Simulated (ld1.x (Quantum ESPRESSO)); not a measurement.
# BLYP PAW dataset for ytterbium (Yb), fully relativistic all-electron reference.

Input for ld1.x (Quantum ESPRESSO) 7.5:

```
&input
   title='Yb', zed=70., rel=2, dft='BLYP', iswitch=3,
   config='[Xe] 4f14 5d0 6s2 6p0', rel_dist='average',
   nld=7, rlderiv=3.20, eminld=-6.0, emaxld=5.0, deld=0.02
 /
 &inputp
   pseudotype=3, lpaw=.true., tm=.true., lloc=-1, rcloc=2.15,
   nlcc=.true., rcore=0.55,
   which_augfun='BESSEL', rmatch_augfun=0.45,
   file_pseudopw='Yb.UPF', file_wfcaegen='ae.wfc', file_wfcncgen='nc.wfc', file_beta='beta', file_chi='chi', file_wfcusgen='us.wfc'
 /
8
5S  1  0   2.00   0.00  1.75  2.35  0.0
6S  2  0   2.00   0.00  1.75  2.35  0.0
5P  2  1   6.00   0.00  2.10  2.50  0.0
6P  3  1   0.00   0.00  2.10  2.50  0.0
5D  3  2   0.00   0.00  2.40  2.95  0.0
5D  3  2   0.00   0.50  2.40  2.95  0.0
4F  4  3  14.00   0.00  0.60  0.75  0.0
4F  4  3   0.00   2.00  0.60  0.75  0.0
 &test
   configts(1)='4f14 5s2 5p6 5d0 6s2 6p0'
 /
```

Command:

```bash
ld1.x < Yb.in > Yb.out
```

Resulting log (shortened: banner, matrices, multipoles, cross overlaps and the repeated all-electron block are left out):

```
Program LD1 v.7.5
 state nlj           4           3   2.5000000000000000       not converged
 state nlj           4           3   3.5000000000000000       not converged
 state nlj           4           3   2.5000000000000000       not converged
 state nlj           4           3   3.5000000000000000       not converged
 state nlj           5           2   1.5000000000000000       not converged
 state nlj           5           2   2.5000000000000000       not converged
 state nlj           6           0  0.50000000000000000       not converged
 state nlj           6           1  0.50000000000000000       not converged
 state nlj           6           1   1.5000000000000000       not converged
 classical turning point too close to mesh           5           2           2
 classical turning point too close to mesh           5           2          -3
 classical turning point too close to mesh           6           1          -2
 classical turning point too close to mesh           4           3           3
 classical turning point too close to mesh           4           3          -4
     --------------------------- All-electron run ----------------------------

     Yb
     dirac relativistic calculation

     atomic number is 70.00
     dft =BLYP   lsd =0 sic =0 latt =0  beta=0.20 tr2=1.0E-14
     Exchange-correlation= BLYP
                           (   1   3   1   3   0   0   0)
     mesh =1269 r(mesh) =  99.63413 a.u. xmin = -7.00 dx = 0.01250
     1 Ry =  13.60569312 eV, c = 137.03599908

     n l j   nl                  e(Ry)          e(Ha)          e(eV)
     Spin orbit split results
     1 0 0.5 1S 1( 2.00)     -4496.2951     -2248.1475    -61175.2109
     2 0 0.5 2S 1( 2.00)      -761.3120      -380.6560    -10358.1770
     2 1 0.5 2P 1( 2.00)      -726.1157      -363.0578     -9879.3072
     2 1 1.5 2P 1( 4.00)      -649.1280      -324.5640     -8831.8368
     3 0 0.5 3S 1( 2.00)      -171.5670       -85.7835     -2334.2882
     3 1 0.5 3P 1( 2.00)      -156.0488       -78.0244     -2123.1526
     3 1 1.5 3P 1( 4.00)      -139.7093       -69.8547     -1900.8423
     4 0 0.5 4S 1( 2.00)       -33.7285       -16.8642      -458.8993
     4 1 0.5 4P 1( 2.00)       -27.4528       -13.7264      -373.5143
     4 1 1.5 4P 1( 4.00)       -23.7507       -11.8754      -323.1452
     3 2 1.5 3D 1( 4.00)      -113.3178       -56.6589     -1541.7676
     3 2 2.5 3D 1( 6.00)      -109.7480       -54.8740     -1493.1973
     5 0 0.5 5S 1( 2.00)        -4.0138        -2.0069       -54.6102
     5 1 0.5 5P 1( 2.00)        -2.3214        -1.1607       -31.5838
     5 1 1.5 5P 1( 4.00)        -1.8738        -0.9369       -25.4941
     4 2 1.5 4D 1( 4.00)       -13.4371        -6.7185      -182.8205
     4 2 2.5 4D 1( 6.00)       -12.7633        -6.3816      -173.6531
     4 3 2.5 4F 1( 6.00)        -0.2605        -0.1303        -3.5444
     4 3 3.5 4F 1( 8.00)        -0.1638        -0.0819        -2.2283
     5 2 1.5 5D 1( 0.00)        -0.0500        -0.0250        -0.6799
     5 2 2.5 5D 1( 0.00)        -0.0369        -0.0185        -0.5027
     6 0 0.5 6S 1( 2.00)        -0.2804        -0.1402        -3.8155
     6 1 0.5 6P 1( 0.00)        -0.0854        -0.0427        -1.1615
     6 1 1.5 6P 1( 0.00)        -0.0676        -0.0338        -0.9197
     Averaged results
     1 0     1S 1( 2.00)     -4496.2951     -2248.1475    -61175.2109
     2 0     2S 1( 2.00)      -761.3120      -380.6560    -10358.1770
     2 1     2P 1( 6.00)      -674.7906      -337.3953     -9180.9936
     3 0     3S 1( 2.00)      -171.5670       -85.7835     -2334.2882
     3 1     3P 1( 6.00)      -145.1558       -72.5779     -1974.9458
     4 0     4S 1( 2.00)       -33.7285       -16.8642      -458.8993
     4 1     4P 1( 6.00)       -24.9848       -12.4924      -339.9349
     3 2     3D 1(10.00)      -111.1759       -55.5880     -1512.6254
     5 0     5S 1( 2.00)        -4.0138        -2.0069       -54.6102
     5 1     5P 1( 6.00)        -2.0230        -1.0115       -27.5240
     4 2     4D 1(10.00)       -13.0328        -6.5164      -177.3201
     4 3     4F 1(14.00)        -0.2052        -0.1026        -2.7924
     5 2     5D 1( 0.00)        -0.0422        -0.0211        -0.5736
     6 0     6S 1( 2.00)        -0.2804        -0.1402        -3.8155
     6 1     6P 1( 0.00)        -0.0735        -0.0368        -1.0003

     final scf error:  5.9E-15 reached in  42 iterations

     Etot =  -28153.725660 Ry,  -14076.862830 Ha, -383050.951592 eV

     Ekin =   31285.680483 Ry,   15642.840242 Ha,  425663.367798 eV
     Encl =  -69921.046473 Ry,  -34960.523236 Ha, -951324.301145 eV
     Eh   =   11072.723826 Ry,    5536.361913 Ha,  150652.082408 eV
     Exc  =    -591.083496 Ry,    -295.541748 Ha,   -8042.100653 eV

     normalization and overlap integrals

     s(1S/1S) =  1.000000  <r> =   0.0197  <r2> =    0.0005  r(max) =   0.0123
     s(2S/2S) =  1.000000  <r> =   0.0827  <r2> =    0.0081  r(max) =   0.0708
     s(2P/2P) =  1.000000  <r> =   0.0687  <r2> =    0.0059  r(max) =   0.0531
     s(2P/2P) =  1.000000  <r> =   0.0762  <r2> =    0.0071  r(max) =   0.0594
     s(3S/3S) =  1.000000  <r> =   0.2163  <r2> =    0.0536  r(max) =   0.1997
     s(3P/3P) =  1.000000  <r> =   0.2061  <r2> =    0.0494  r(max) =   0.1876
     s(3P/3P) =  1.000000  <r> =   0.2201  <r2> =    0.0562  r(max) =   0.1997
     s(4S/4S) =  1.000000  <r> =   0.4877  <r2> =    0.2689  r(max) =   0.4557
     s(4P/4P) =  1.000000  <r> =   0.4956  <r2> =    0.2799  r(max) =   0.4557
     s(4P/4P) =  1.000000  <r> =   0.5280  <r2> =    0.3175  r(max) =   0.4851
     s(3D/3D) =  1.000000  <r> =   0.1935  <r2> =    0.0440  r(max) =   0.1575
     s(3D/3D) =  1.000000  <r> =   0.1978  <r2> =    0.0459  r(max) =   0.1615
     s(5S/5S) =  1.000000  <r> =   1.2090  <r2> =    1.6498  r(max) =   1.0661
     s(5P/5P) =  1.000000  <r> =   1.3701  <r2> =    2.1452  r(max) =   1.1636
     s(5P/5P) =  1.000000  <r> =   1.4917  <r2> =    2.5488  r(max) =   1.2542
     s(4D/4D) =  1.000000  <r> =   0.5534  <r2> =    0.3560  r(max) =   0.4851
     s(4D/4D) =  1.000000  <r> =   0.5649  <r2> =    0.3709  r(max) =   0.4973
     s(4F/4F) =  1.000000  <r> =   0.7791  <r2> =    0.8525  r(max) =   0.4790
     s(4F/4F) =  1.000000  <r> =   0.8059  <r2> =    0.9352  r(max) =   0.4851
     s(5D/5D) =  1.000000  <r> =   3.7678  <r2> =   19.3278  r(max) =   2.0678
     s(5D/5D) =  1.000000  <r> =   4.1310  <r2> =   23.4670  r(max) =   2.2289
     s(6S/6S) =  1.000000  <r> =   3.9058  <r2> =   17.5046  r(max) =   3.2430
     s(6P/6P) =  1.000000  <r> =   5.6530  <r2> =   37.5373  r(max) =   4.4327
     s(6P/6P) =  1.000000  <r> =   6.2160  <r2> =   45.4086  r(max) =   4.8989

     ------------------------ End of All-electron run ------------------------

     --------------------- Generating PAW atomic setup --------------------

      Generating local potential from pseudized AE potential:
      Matching radius rcloc =   2.1500

      Local pseudo, rcloc= 2.174 Estimated cut-off energy=     5.26 Ry

      Computing core charge for nlcc:

       r > 0.56 : true rho core
       r < 0.56 : rho core = a sin(br)/r    a= 103.45  b=   4.32

      Integrated core pseudo-charge :  21.27

     Fully relativistic calculation: |psi|^2

     Wfc 5S LC norm =  0.99967669 SC norm =  0.00032330 missing  0.00000001
     Speed at rcutus      0.358 a.u.,  v/c =  0.002612,  (v/c)^2 = -0.00000682

     Wfc 6S LC norm =  0.99997086 SC norm =  0.00002741 missing  0.00000173
     Speed at rcutus      0.463 a.u.,  v/c =  0.003378,  (v/c)^2 =  0.00001141

     Wfc 5P LC norm =  0.99974962 SC norm =  0.00025036 missing  0.00000002
     Speed at rcutus      0.297 a.u.,  v/c =  0.002164,  (v/c)^2 = -0.00000468

     Wfc 5P LC norm =  0.99978804 SC norm =  0.00021184 missing  0.00000012
     Speed at rcutus      0.295 a.u.,  v/c =  0.002154,  (v/c)^2 = -0.00000464

     Wfc 6P LC norm =  0.99998691 SC norm =  0.00001276 missing  0.00000033
     Speed at rcutus      0.260 a.u.,  v/c =  0.001895,  (v/c)^2 =  0.00000359

     Wfc 6P LC norm =  0.99998909 SC norm =  0.00000893 missing  0.00000198
     Speed at rcutus      0.191 a.u.,  v/c =  0.001396,  (v/c)^2 =  0.00000195

     Wfc 5D LC norm =  0.99995844 SC norm =  0.00004134 missing  0.00000023
     Speed at rcutus      0.408 a.u.,  v/c =  0.002975,  (v/c)^2 =  0.00000885

     Wfc 5D LC norm =  0.99996465 SC norm =  0.00003190 missing  0.00000346
     Speed at rcutus      0.400 a.u.,  v/c =  0.002919,  (v/c)^2 =  0.00000852

     Wfc 4F LC norm =  0.99929253 SC norm =  0.00070747 missing  0.00000000
     Speed at rcutus      4.567 a.u.,  v/c =  0.033326,  (v/c)^2 =  0.00111064

     Wfc 4F LC norm =  0.99931520 SC norm =  0.00068470 missing  0.00000010
     Speed at rcutus      4.566 a.u.,  v/c =  0.033317,  (v/c)^2 =  0.00111005
      Wfc-us  5S rcutus= 2.343  Estimated cut-off energy=    10.45 Ry
      Wfc-us  6S rcutus= 2.343  Estimated cut-off energy=    21.34 Ry
      Wfc-us  5P rcutus= 2.526  Estimated cut-off energy=    13.67 Ry
      Wfc-us  5P rcutus= 2.526  Estimated cut-off energy=    13.44 Ry
      Wfc-us  6P rcutus= 2.526  Estimated cut-off energy=    25.68 Ry
      Wfc-us  6P rcutus= 2.526  Estimated cut-off energy=    25.14 Ry
      Wfc-us  5D rcutus= 2.934  Estimated cut-off energy=    13.08 Ry
      Wfc-us  5D rcutus= 2.934  Estimated cut-off energy=    13.03 Ry
      Wfc-us  5D rcutus= 2.934  Estimated cut-off energy=    16.56 Ry
      Wfc-us  5D rcutus= 2.934  Estimated cut-off energy=    15.95 Ry
      Wfc-us  4F rcutus= 0.742  Estimated cut-off energy=   283.03 Ry
      Wfc-us  4F rcutus= 0.742  Estimated cut-off energy=   282.77 Ry
      Wfc-us  4F rcutus= 0.742  Estimated cut-off energy=   293.88 Ry
      Wfc-us  4F rcutus= 0.742  Estimated cut-off energy=   292.79 Ry

     Required augmentation: BESSEL   radius:    0.450000
     Suggested rho cutoff for augmentation: 763.43 Ry

     Estimated PAW energy =-1016.997879 Ryd

     ------------------- End of pseudopotential generation -------------------

 state nlj           4           3   2.5000000000000000       not converged
 state nlj           4           3   3.5000000000000000       not converged
 state nlj           4           3   2.5000000000000000       not converged
 state nlj           4           3   3.5000000000000000       not converged
 state nlj           5           2   1.5000000000000000       not converged
 state nlj           5           2   2.5000000000000000       not converged
 state nlj           6           0  0.50000000000000000       not converged
 state nlj           6           1  0.50000000000000000       not converged
 state nlj           6           1   1.5000000000000000       not converged
 classical turning point too close to mesh           5           2           2
 classical turning point too close to mesh           5           2          -3
 classical turning point too close to mesh           6           1          -2
 classical turning point too close to mesh           4           3           3
 classical turning point too close to mesh           4           3          -4
     Computing logarithmic derivative in   3.18284
     Computing logarithmic derivative in   3.18284
     Computing the partial wave expansion
     R is outside the sphere for l=    0 j= 0.50
     R is outside the sphere for l=    0 j= 0.50
     R is outside the sphere for l=    1 j= 0.50
     R is outside the sphere for l=    1 j= 0.50
     R is outside the sphere for l=    1 j= 1.50
     R is outside the sphere for l=    1 j= 1.50
     R is outside the sphere for l=    2 j= 1.50
     R is outside the sphere for l=    2 j= 1.50
     R is outside the sphere for l=    2 j= 2.50
     R is outside the sphere for l=    2 j= 2.50
     R is outside the sphere for l=    3 j= 2.50
     R is outside the sphere for l=    3 j= 2.50
     R is outside the sphere for l=    3 j= 3.50
     R is outside the sphere for l=    3 j= 3.50

     ---------------------- Testing the pseudopotential ----------------------

     Yb
     dirac relativistic calculation

     atomic number is 70.00   valence charge is 24.00
     dft = SLA  LYP  B88  BLYP   lsd =0 sic =0 latt =0  beta=0.20 tr2=1.0E-14
     mesh =1269 r(mesh) =  99.63413 xmin = -7.00 dx = 0.01250

     n l  j  nl             e AE (Ry)       e PS (Ry)    De AE-PS (Ry)
     4 3 2.5 4F   1( 6.00)       -0.26051       -0.26052        0.00000
     4 3 3.5 4F   1( 8.00)       -0.16378       -0.16378        0.00000
     1 0 0.5 5S   1( 2.00)       -4.01377       -4.01378        0.00000
     2 1 0.5 5P   1( 2.00)       -2.32137       -2.32137        0.00000
     2 1 1.5 5P   1( 4.00)       -1.87378       -1.87378        0.00000
     3 2 1.5 5D   1( 0.00)       -0.04997       -0.04997        0.00000
     3 2 2.5 5D   1( 0.00)       -0.03695       -0.03695        0.00000
     2 0 0.5 6S   1( 2.00)       -0.28044       -0.28044       -0.00000
     3 1 0.5 6P   1( 0.00)       -0.08537       -0.08536       -0.00000
     3 1 1.5 6P   1( 0.00)       -0.06760       -0.06760       -0.00000

     eps = 3.1E-15  iter = 10

     Etot =  -28153.725660 Ry,  -14076.862830 Ha, -383050.951592 eV
     Etotps = -1016.997847 Ry,    -508.498924 Ha,  -13836.960614 eV

     Ekin =     897.170985 Ry,     448.585493 Ha,   12206.633106 eV
     Encl =   -1802.382594 Ry,    -901.191297 Ha,  -24522.664471 eV
     Ehrt =     479.297250 Ry,     239.648625 Ha,    6521.171295 eV
     Ecxc =    -591.083488 Ry,    -295.541744 Ha,   -8042.100544 eV
     (Ecc =     -76.973439 Ry,     -38.486720 Ha,   -1047.276993 eV)

     ---------------------- End of pseudopotential test ----------------------
```

Generation and configuration tests took about 4.3 s on one core of a shared server CPU.

Transferability test of the new file with ld1.x, input:

```
&input
   title='Yb', zed=70., rel=2, dft='BLYP', iswitch=2,
   config='[Xe] 4f14 5d0 6s2 6p0', rel_dist='average'
 /
 &test
   file_pseudo='Yb.UPF', nconf=8,
   configts(1)='4f14 5s2 5p6 5d0 6s2 6p0',
   configts(2)='4f14 5s2 5p6 5d0 6s1 6p0',
   configts(3)='4f14 5s2 5p6 5d0 6s0 6p0',
   configts(4)='4f13 5s2 5p6 5d0 6s0 6p0',
   configts(5)='4f14 5s2 5p5 5d0 6s2 6p0',
   configts(6)='4f14 5s2 5p6 5d0 6s0 6p1',
   configts(7)='4f13 5s2 5p6 5d0 6s2 6p0',
   configts(8)='4f14 5s2 5p6 5d1 6s0 6p0'
 /
```

```bash
ld1.x < Yb.test.in > Yb.test.out
```

Pseudopotential blocks of its output, shortened (energy terms left out; the distinct warnings before each block abridged to one line each):

```
     ---------------------- Testing the pseudopotential ----------------------

     n l  j  nl             e AE (Ry)       e PS (Ry)    De AE-PS (Ry)
     4 3 2.5 4F   1( 6.00)       -0.26051       -0.26052        0.00000
     4 3 3.5 4F   1( 8.00)       -0.16378       -0.16378        0.00000
     1 0 0.5 5S   1( 2.00)       -4.01377       -4.01378        0.00000
     2 1 0.5 5P   1( 2.00)       -2.32137       -2.32137        0.00000
     2 1 1.5 5P   1( 4.00)       -1.87378       -1.87378        0.00000
     3 2 1.5 5D   1( 0.00)       -0.04997       -0.04997        0.00000
     3 2 2.5 5D   1( 0.00)       -0.03695       -0.03695        0.00000
     2 0 0.5 6S   1( 2.00)       -0.28044       -0.28044       -0.00000
     3 1 0.5 6P   1( 0.00)       -0.08537       -0.08536       -0.00000
     3 1 1.5 6P   1( 0.00)       -0.06760       -0.06760       -0.00000

     eps = 4.7E-15  iter = 10

     Etot =  -28153.725659 Ry,  -14076.862830 Ha, -383050.951592 eV
     Etotps = -1016.997847 Ry,    -508.498924 Ha,  -13836.960615 eV

     ---------------------- End of pseudopotential test ----------------------

          Warning: n=1, l=0 expected 0 nodes, found 1
     Warning: n=2, l=1 expected 0 nodes, found 1
     Warning: n=4, l=3 expected 0 nodes, found 1
     ---------------------- Testing the pseudopotential ----------------------

     n l  j  nl             e AE (Ry)       e PS (Ry)    De AE-PS (Ry)
     4 3 2.5 4F   1( 6.00)       -0.75798       -0.73602       -0.02196  !
     4 3 3.5 4F   1( 8.00)       -0.66114       -0.63951       -0.02163  !
     1 0 0.5 5S   1( 2.00)       -4.51702       -4.50113       -0.01590  !
     2 1 0.5 5P   1( 2.00)       -2.82398       -2.79902       -0.02495  !
     2 1 1.5 5P   1( 4.00)       -2.37534       -2.35581       -0.01953  !
     3 2 1.5 5D   1( 0.00)       -0.48764       -0.47828       -0.00936  !
     3 2 2.5 5D   1( 0.00)       -0.46683       -0.45837       -0.00845  !
     2 0 0.5 6S   1( 1.00)       -0.68658       -0.69567        0.00909  !
     3 1 0.5 6P   1( 0.00)       -0.43204       -0.44525        0.01321  !
     3 1 1.5 6P   1( 0.00)       -0.39739       -0.41037        0.01298  !

     eps = 4.3E-15  iter = 51

     Etot =  -28153.247251 Ry,  -14076.623626 Ha, -383044.442517 eV
     Etotps = -1016.516283 Ry,    -508.258142 Ha,  -13830.408601 eV
     dEtot_ae =       0.478408 Ry
     dEtot_ps =       0.481564 Ry,   Delta E=      -0.003156 Ry

     ---------------------- End of pseudopotential test ----------------------

          ---------------------- Testing the pseudopotential ----------------------

     n l  j  nl             e AE (Ry)       e PS (Ry)    De AE-PS (Ry)
     4 3 2.5 4F   1( 6.00)       -1.34108       -1.37052        0.02944  !
     4 3 3.5 4F   1( 8.00)       -1.24408       -1.27294        0.02886  !
     1 0 0.5 5S   1( 2.00)       -5.10696       -5.15054        0.04357  !
     2 1 0.5 5P   1( 2.00)       -3.41146       -3.47199        0.06053  !
     2 1 1.5 5P   1( 4.00)       -2.96012       -3.00050        0.04038  !
     3 2 1.5 5D   1( 0.00)       -1.00723       -1.03110        0.02388  !
     3 2 2.5 5D   1( 0.00)       -0.98053       -1.00159        0.02106  !
     2 0 0.5 6S   1( 0.00)       -1.14248       -1.13639       -0.00610  !
     3 1 0.5 6P   1( 0.00)       -0.82779       -0.78237       -0.04542  !
     3 1 1.5 6P   1( 0.00)       -0.77405       -0.77177       -0.00228

     eps = 8.4E-15  iter = 28

     Etot =  -28152.335729 Ry,  -14076.167864 Ha, -383032.040619 eV
     Etotps = -1015.641037 Ry,    -507.820519 Ha,  -13818.500276 eV
     dEtot_ae =       1.389931 Ry
     dEtot_ps =       1.356810 Ry,   Delta E=       0.033121 Ry

     ---------------------- End of pseudopotential test ----------------------
```

The test run then stopped with an error in new_paw_hamiltonian: “negative rho”.
